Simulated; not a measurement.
Species: Ac V. Configuration: [Hg] 6p5 (the NIST ground configuration).

Method: Dirac Kohn-Sham, PBEsol, spin-unpolarised, spherical densities, finite nucleus; open shells are shared between the two j in proportion to 2j + 1; Fermi nuclear charge, rms radius 5.6697 fm; computed with a radial shooting solver on a logarithmic mesh with Libxc functionals.

Energy parts (hartree):
| part | energy |
|---|---|
| total | -25763.9816 |
| kinetic | 30987.4309 |
| electron-nucleus | -65882.7682 |
| Hartree | 9574.1158 |
| exchange-correlation | -442.7601 |

Orbitals (lengths in bohr, moments of r in powers of bohr; <r^-3> diverges for s and p1/2; r(90%) holds 90 % of the orbital's charge):
orbital     occ.  eigenvalue (hartree)       <r^4>  r(90%)  <r^-3>
1s1/2          2             -3923.286   2.339e-07  0.0265       -
2s1/2          2             -724.6522  0.00003226  0.0939       -
2p1/2          2             -698.6779  0.00001860  0.0815       -
2p3/2          4             -579.3238  0.00003336  0.0945   31320
3s1/2          2             -181.6434    0.001151   0.228       -
3p1/2          2             -169.7094   0.0009807   0.220       -
3p3/2          4             -142.4597    0.001503   0.244    7656
3d3/2          4             -123.0913   0.0009605   0.219    1358
3d5/2          6             -117.4664    0.001087   0.226    1064
4s1/2          2             -46.08169     0.02386   0.484       -
4p1/2          2             -40.73812     0.02450   0.488       -
4p3/2          4             -33.75379     0.03635   0.539    1979
4d3/2          4             -25.11128     0.03911   0.551   326.4
4d5/2          6             -23.81592     0.04372   0.566   249.3
4f5/2          6             -12.48684     0.05054   0.587   59.84
4f7/2          8             -12.16052     0.05341   0.595   56.23
5s1/2          2             -10.89286      0.4596    1.01       -
5p1/2          2              -8.87526      0.5651    1.07       -
5p3/2          4              -7.30234      0.8484    1.18   443.7
5d3/2          4              -4.34820       1.550    1.38   58.62
5d5/2          6              -4.11958       1.752    1.42   44.18
6s1/2          2              -2.71851       10.59    2.22       -
6p1/2    1.66667              -2.13471       16.19    2.47       -
6p3/2    3.33333              -1.85610       24.16    2.73   78.24

The highest occupied level is 6p3/2 at -50.507 eV. For comparison, the ionisation energy in NIST's Atomic Spectra Database is 55 eV (theoretical). In exact Kohn-Sham theory the highest level is minus the ionisation energy, but local and semilocal functionals leave it too shallow, through self-interaction and a potential that decays too fast; potentials with the right tail come closer. Summed over all electrons, <r^2> = 46.44 bohr^2, which gives a Langevin (diamagnetic) susceptibility term of -36.8 x 10^-6 cm^3/mol.

Beside tabulated values, note that spin-unpolarised runs miss the spin-polarisation part of the exchange energy of open shells.

Timing: the calculation behind this took 0.22 s of wall time on one thread (processor not recorded).
